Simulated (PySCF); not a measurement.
C2H6O2Si.
Atom-mapped SMILES: `[CH2:1]=[CH:2][SiH:3]([OH:4])[OH:5]` (hydrogens: H6, H7 on C1; H8 on C2; H9 on Si3; H10 on O4; H11 on O5)

Computed, not measured: PySCF 2.14.0, PBE0-D3(BJ)/def2-SVP geometry optimisation, gas phase.

(1) What internal coordinates does the optimisation give?

Answers

(1) 
```tsv
bond	length (bohr)
C1=C2	2.529
C2–Si3	3.504
Si3–O4	3.151
Si3–O5	3.129
C1–H6	2.071
C1–H7	2.071
C2–H8	2.074
Si3–H9	2.832
O4–H10, O5–H11	1.817
```

Bonds in one row agree within 0.02 bohr and their mean is given. A selection of angles:
```tsv
angle	degrees
C2–C1–H6	121.0
C2–C1–H7	122.5
H6–C1–H7	116.5
C1–C2–Si3	121.1
C1–C2–H8	118.8
Si3–C2–H8	120.1
C2–Si3–O4	110.6
C2–Si3–O5	107.3
C2–Si3–H9	111.3
O4–Si3–O5	108.4
O4–Si3–H9	108.5
O5–Si3–H9	110.8
Si3–O4–H10	116.5
Si3–O5–H11	116.2
```

Dihedral angles: C1–C2–Si3–O4 0° (synperiplanar); H10–O4–Si3–C2 -90°; H11–O5–Si3–C2 -178° (antiperiplanar). The mirror-image conformer, all signs reversed, is as good.

Of the pairs four or more bonds apart, O4···H6 is among the closest relative to their van der Waals radii: 2.68 Å, 98 % of the sum of Bondi's values. Si3 (oxygen-bound silicon) is tetrahedral (angles from 107.3° to 111.3°).

Point group: C1 (no symmetry element, even within 0.4 Å). Whether it is a minimum is left open (no frequencies). The numbers are those of one conformer (C1–C2–Si3–O4 0°, C2–Si3–O4–H -90°, C2–Si3–O5–H -178°).

Run time: the PBE0-D3(BJ)/def2-SVP geometry optimisation behind this (11 atoms in its input) needed 51 s of wall time on one thread (processor not recorded).
